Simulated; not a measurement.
Harmonic frequencies (cm⁻¹) at PBE0-D4/def2-TZVP from the program: 105, 119, 162, 163, 238, 239, 386, 387, 412, 663, 740, 740, 4008, 4008, 4011.

Each molecule was computed in one conformer, which needn't be the lowest.

(1) Which molecule is it?
A. `[OH][Sc]([OH])[OH]`
B. `[NH2][Sc]([OH])[OH]`
C. `[NH2][Sc]([OH])[Cl]`
D. `[CH3][Sc]([Cl])[Cl]`

## Answers

(1) A.

Wall-clock times of runs on species here: PBE0-D4/def2-TZVP vibrational analysis (4 runs), 69 to 83 s each. They ran on 4 threads of Arm Neoverse V2 (where recorded). Some shared hosts; development build.
